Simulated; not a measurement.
One change: `C[CH](O)[SnH3]` becomes `O[CH]([SiH3])[SnH3]`.

PBE0-D4/def2-TZVP geometries, multiplicity 1. Each molecule was computed in one conformer, which needn't be the lowest.

Elements past krypton have def2 core potentials.

```
                                        property  `C[CH](O)[SnH3]`
           HOMO energy (ωB97M-V/def2-TZVPP) / eV             -9.71
               LUMO energy (PBE/def2-TZVPP) / eV             -0.40
             HOMO–LUMO gap (PBE/def2-TZVPP) / eV              5.84
            HOMO–LUMO gap (PBE0/def2-TZVPP) / eV              7.88
size of the dipole moment (B3LYP/def2-TZVPP) / D              2.04
           LUMO energy (ωB97M-V/def2-TZVPP) / eV              1.68
```

(1) Give the same properties after the change, and the shifts. (Estimate.)

Results:

(1) The calculation gave: 
```
                                        property  `O[CH]([SiH3])[SnH3]`  shift
           HOMO energy (ωB97M-V/def2-TZVPP) / eV                  -9.38   0.33
               LUMO energy (PBE/def2-TZVPP) / eV                  -0.93  -0.53
             HOMO–LUMO gap (PBE/def2-TZVPP) / eV                   5.01  -0.83
            HOMO–LUMO gap (PBE0/def2-TZVPP) / eV                   7.06  -0.82
size of the dipole moment (B3LYP/def2-TZVPP) / D                   1.48  -0.56
           LUMO energy (ωB97M-V/def2-TZVPP) / eV                   1.27  -0.41
```

With PBE0 the HOMO rises by 0.33 eV and the LUMO falls by 0.50 eV, so the gap narrows by about 0.83 eV. PBE moves the HOMO by 0.31 eV and ωB97M-V by 0.33 eV. Dipoles are sizes alone; their direction can turn.

B3LYP here is the variant with VWN-RPA as its local correlation; programs differ in this.

Positive LUMOs are unbound, so they and the gaps depend on the basis.

Wall times of runs on species here (12 atoms): PBE0-D4/def2-TZVPP single point (2 runs), 2.4 to 4.2 s each; wB97M-V/def2-TZVPP single point (2 runs), 10 to 14 s each; PBE0-D4/def2-TZVP relaxation (2 runs), 18 to 51 s each. They ran on 4 threads of Arm Neoverse V1 or Arm Neoverse V2. The hosts were shared, and the program was a development build.
